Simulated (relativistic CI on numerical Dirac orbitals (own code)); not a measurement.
Calculated levels, Db67+

Computed by Dirac-Coulomb-Breit CI, KLI orbitals optimised for each configuration, model QED, unscaled Slater integrals (own radial code, finite nucleus).

Configuration list (outside the closed core [Ar] 3d10): 4s²4p⁶4d², 4s²4p⁶4d4f, 4s²4p⁵4d³, 4s²4p⁵4d²4f, 4s4p⁶4d³, 4s4p⁶4d²4f, 4s²4p⁶4f5s, 4s²4p⁶4d5s, 4s²4p⁶4d5p, 4s²4p⁶4d5d, 4s²4p⁵4d²5s, 4s²4p⁶4d5f, 4s²4p⁶4d5g, 4s²4p⁶5s5p, 4s4p⁶4d²5s, 4s²4p⁶4d6s, 4s²4p⁶4d6d, 4s²4p⁶4d6g, 4s²4p⁶4f², 4s²4p⁵4f³, 4s4p⁶4f³, 4p⁶4d⁴, 4p⁵4d⁵, 4p⁵4d⁴4f, 4s²4p⁶4f5p, 4s²4p⁵4f²5p, 4s4p⁶4f²5p, 4s²4p⁶5s², 4s²4p⁵4f5s², 4s4p⁶4f5s², 4s²4p⁶5p², 4s²4p⁵4f5p², 4s4p⁶4f5p², 4p⁶4d³5s, 4p⁵4d⁴5s, 4p⁵4d³4f5s, 4s4p⁶4d5s², 4s4p⁵4d4f5s², 4p⁶4d4f5s². Double excitations out of closed p, d and f shells are left out; levels of such configurations are missing from the list, as are those of other unlisted configurations, and high levels can miss mixing partners. These lack a partner that the ground configuration has and come out too high: 4s²4p⁵4d²5s, 4s4p⁶4d²5s.

The lowest level is 4s²4p⁶4d² ³F2, with 70 % of that term; Hund's rules for 4s²4p⁶4d² give ³F with J = 2, in agreement.

```csv
No.,Configuration,Term,J,E (10³ cm⁻¹),%,Next component (%),Landé g,jj configuration (%)
1,4s²4p⁶4d²,³F,2,0.0,70,26 ¹D,0.775,4d3/2^2 (100)
2,4s²4p⁶4d²,³P,0,124.6,64,35 ¹S,,4d3/2^2 (99)
3,4s²4p⁶4d²,³F,3,926.7,100,,1.072,4d3/2 4d5/2 (100)
4,4s²4p⁶4d²,³P,2,979.5,50,26 ¹D,1.161,4d3/2 4d5/2 (99)
5,4s²4p⁶4d²,³P,1,1001.5,100,,1.491,4d3/2 4d5/2 (100)
6,4s²4p⁶4d²,¹G,4,1001.7,76,24 ³F,1.048,4d3/2 4d5/2 (99)
7,4s²4p⁶4d²,³F,4,1895.6,76,24 ¹G,1.180,4d5/2^2 (99)
8,4s²4p⁶4d²,¹D,2,1940.6,47,46 ³P,1.196,4d5/2^2 (100)
9,4s²4p⁶4d²,¹S,0,2067.3,64,35 ³P,,4d5/2^2 (99)
10,4s²4p⁵4d³,³D°,2,2271.7,28,16 ⁵F°,1.078,4p3/2^3 4d3/2^3 (99)
11,4s²4p⁵4d³,³P°,1,2313.0,24,23 ⁵D°,1.032,4p3/2^3 4d3/2^3 (97)
12,4s²4p⁵4d³,³P°,0,2320.1,51,41 ⁵D°,,4p3/2^3 4d3/2^3 (99)
13,4s²4p⁵4d³,³F°,3,2335.9,26,18 ³G°,1.057,4p3/2^3 4d3/2^3 (99)
14,4s²4p⁵4d³,⁵F°,3,3136.4,37,23 ³D°,1.259,4p3/2^3 4d3/2^2 4d5/2 (99)
15,4s²4p⁵4d³,⁵S°,2,3172.4,24,23 ³P°,1.463,4p3/2^3 4d3/2^2 4d5/2 (99)
16,4s²4p⁵4d³,⁵G°,4,3174.8,31,23 ³F°,1.178,4p3/2^3 4d3/2^2 4d5/2 (99)
17,4s²4p⁵4d³,⁵D°,2,3208.3,38,31 ³F°,1.127,4p3/2^3 4d3/2^2 4d5/2 (98)
18,4s²4p⁵4d³,⁵D°,1,3210.8,40,33 ³D°,1.013,4p3/2^3 4d3/2^2 4d5/2 (99)
19,4s²4p⁵4d³,³G°,5,3224.3,34,33 ³H°,1.130,4p3/2^3 4d3/2^2 4d5/2 (99)
20,4s²4p⁵4d³,⁵D°,0,3226.2,41,38 ³P°,,4p3/2^3 4d3/2^2 4d5/2 (98)
21,4s²4p⁵4d³,³H°,6,3228.8,42,27 ³I°,1.098,4p3/2^3 4d3/2^2 4d5/2 (100)
22,4s²4p⁵4d³,³F°,4,3229.2,28,22 ³H°,1.066,4p3/2^3 4d3/2^2 4d5/2 (98)
23,4s²4p⁵4d³,³G°,3,3230.0,43,20 ³F°,1.032,4p3/2^3 4d3/2^2 4d5/2 (98)
24,4s²4p⁵4d³,³G°,4,3274.2,34,24 ³F°,1.087,4p3/2^3 4d3/2^2 4d5/2 (99)
25,4s²4p⁵4d³,³D°,2,3282.8,33,24 ⁵D°,1.200,4p3/2^3 4d3/2^2 4d5/2 (99)
26,4s²4p⁵4d³,³S°,1,3284.1,32,26 ³P°,1.605,4p3/2^3 4d3/2^2 4d5/2 (99)
27,4s²4p⁵4d³,³G°,3,3296.6,27,23 ³F°,1.124,4p3/2^3 4d3/2^2 4d5/2 (98)
28,4s²4p⁵4d³,¹H°,5,3329.0,32,31 ³G°,1.061,4p3/2^3 4d3/2^2 4d5/2 (99)
29,4s²4p⁵4d³,³G°,3,3354.9,40,23 4s²4p⁶4d4f ³G°,0.852,4p3/2^3 4d3/2^2 4d5/2 (66)
30,4s²4p⁵4d³,³F°,4,3380.7,43,19 ³G°,1.189,4p3/2^3 4d3/2^2 4d5/2 (99)
31,4s²4p⁵4d³,³F°,2,3395.1,25,19 ³D°,1.044,4p3/2^3 4d3/2^2 4d5/2 (84)
32,4s²4p⁵4d³,³F°,2,3417.1,21,20 ¹D°,1.005,4p3/2^3 4d3/2^2 4d5/2 (75)
33,4s²4p⁵4d³,³D°,3,3467.3,46,17 ¹F°,1.226,4p3/2^3 4d3/2^2 4d5/2 (98)
34,4s²4p⁵4d³,³D°,1,3515.6,25,20 ¹P°,0.913,4p3/2^3 4d3/2^2 4d5/2 (61)
35,4s²4p⁵4d³,³D°,1,3529.5,42,17 ⁵F°,0.754,4p3/2^3 4d3/2^2 4d5/2 (98)
36,4s²4p⁶4d4f,³H°,4,3565.4,82,15 ¹G°,0.830,4d3/2 4f5/2 (99)
37,4s²4p⁶4d4f,³F°,2,3755.8,35,21 4s²4p⁵4d³ ³F°,0.815,4d3/2 4f5/2 (60)
38,4s²4p⁶4d4f,³G°,4,3888.0,37,24 ¹G°,1.074,4d3/2 4f7/2 (88)
39,4s²4p⁶4d4f,³G°,3,3908.5,37,30 ³F°,0.955,4d3/2 4f7/2 (45)
40,4s²4p⁶4d4f,¹F°,3,3933.8,26,23 ³D°,1.036,4d3/2 4f7/2 (41)
41,4s²4p⁶4d4f,³H°,5,3949.4,54,23 ¹H°,1.044,4d3/2 4f7/2 (86)
42,4s²4p⁶4d4f,³P°,2,3963.0,41,27 ³D°,1.341,4d3/2 4f7/2 (79)
43,4s²4p⁶4d4f,³D°,1,3973.4,28,21 ¹P°,0.933,4d3/2 4f5/2 (61)
44,4s²4p⁵4d³,⁵F°,4,4070.6,31,26 ⁵D°,1.257,4p3/2^3 4d3/2 4d5/2^2 (98)
45,4s²4p⁵4d³,⁵G°,5,4107.8,47,20 ⁵F°,1.222,4p3/2^3 4d3/2 4d5/2^2 (97)
46,4s²4p⁵4d³,³D°,2,4114.1,32,28 ³F°,1.152,4p3/2^3 4d3/2 4d5/2^2 (97)
47,4s²4p⁵4d³,⁵G°,6,4133.6,48,23 ³I°,1.176,4p3/2^3 4d3/2 4d5/2^2 (99)
48,4s²4p⁵4d³,³P°,1,4169.1,61,20 ⁵D°,1.484,4p3/2^3 4d3/2 4d5/2^2 (99)
49,4s²4p⁵4d³,³F°,4,4172.9,28,26 ³G°,1.200,4p3/2^3 4d3/2 4d5/2^2 (99)
50,4s²4p⁵4d³,³I°,7,4173.4,100,,1.131,4p3/2^3 4d3/2 4d5/2^2 (100)
51,4s²4p⁵4d³,³D°,3,4175.3,24,24 ³G°,1.137,4p3/2^3 4d3/2 4d5/2^2 (97)
52,4s²4p⁵4d³,³G°,5,4180.5,37,30 ³H°,1.151,4p3/2^3 4d3/2 4d5/2^2 (98)
53,4s²4p⁵4d³,³D°,2,4200.4,28,17 ⁵P°,1.381,4p3/2^3 4d3/2 4d5/2^2 (90)
54,4s²4p⁵4d³,³D°,3,4213.3,33,29 ⁵D°,1.267,4p3/2^3 4d3/2 4d5/2^2 (97)
55,4s²4p⁵4d³,¹G°,4,4235.3,29,28 ³F°,1.148,4p3/2^3 4d3/2 4d5/2^2 (98)
56,4s²4p⁵4d³,³F°,3,4243.3,37,26 ³D°,1.262,4p3/2^3 4d3/2 4d5/2^2 (95)
57,4s²4p⁵4d³,³H°,6,4247.3,69,24 ¹I°,1.106,4p3/2^3 4d3/2 4d5/2^2 (100)
58,4s²4p⁵4d³,³D°,1,4250.4,55,16 ¹P°,0.805,4p3/2^3 4d3/2 4d5/2^2 (100)
59,4s²4p⁵4d³,³G°,5,4255.8,57,17 ¹H°,1.113,4p3/2^3 4d3/2 4d5/2^2 (90)
60,4s²4p⁵4d³,³G°,4,4259.4,32,23 ³F°,1.095,4p3/2^3 4d3/2 4d5/2^2 (79)
61,4s²4p⁵4d³,³P°,0,4261.6,77,20 ⁵D°,,4p3/2^3 4d3/2 4d5/2^2 (97)
62,4s²4p⁵4d³,¹D°,2,4286.9,41,40 ³F°,0.943,4p3/2^3 4d3/2 4d5/2^2 (98)
63,4s²4p⁵4d³,³F°,4,4327.2,36,36 ³G°,1.113,4p3/2^3 4d3/2 4d5/2^2 (85)
64,4s²4p⁶4d4f,³F°,3,4350.1,20,19 4s²4p⁵4d³ ³G°,1.079,4p3/2^3 4d3/2 4d5/2^2 (70)
65,4s²4p⁵4d³,³D°,2,4362.3,26,18 4s²4p⁶4d4f ³D°,1.017,4p3/2^3 4d3/2 4d5/2^2 (63)
66,4s²4p⁵4d³,¹H°,5,4371.5,36,33 ³G°,1.065,4p3/2^3 4d3/2 4d5/2^2 (80)
67,4s²4p⁵4d³,³F°,3,4390.8,36,20 ³G°,1.076,4p3/2^3 4d3/2 4d5/2^2 (82)
68,4s²4p⁵4d³,³P°,1,4392.2,37,36 ³D°,1.084,4p3/2^3 4d3/2 4d5/2^2 (97)
69,4s²4p⁵4d³,³D°,1,4412.4,30,25 ³P°,1.039,4p3/2^3 4d3/2 4d5/2^2 (63)
70,4s²4p⁵4d³,³P°,0,4417.0,56,32 4s²4p⁶4d4f ³P°,,4p3/2^3 4d3/2 4d5/2^2 (67)
```

Energies count from the lowest computed level; ° marks odd parity. Filled j subshells are mostly left out of the jj labels.

The mean weight of the leading LS term, summed over parents, in these 70 levels is 43 %, and that of the leading jj configuration (from the same eigenvectors) 91 %, so jj coupling describes them better and the LS labels are nominal.

At this charge energies of transitions that change n are usually good to better than 1 %, and those within a shell (Δn = 0) to a few per cent.

LS names give the leading component of a level, which can be under half, so a name can repeat, a term be missing and a line seem to break the LS rules.

Time and hardware: the calculation behind this needed 15 s (wall time) on one thread of AMD EPYC 7R43 (Zen 3). The host was shared with other jobs.
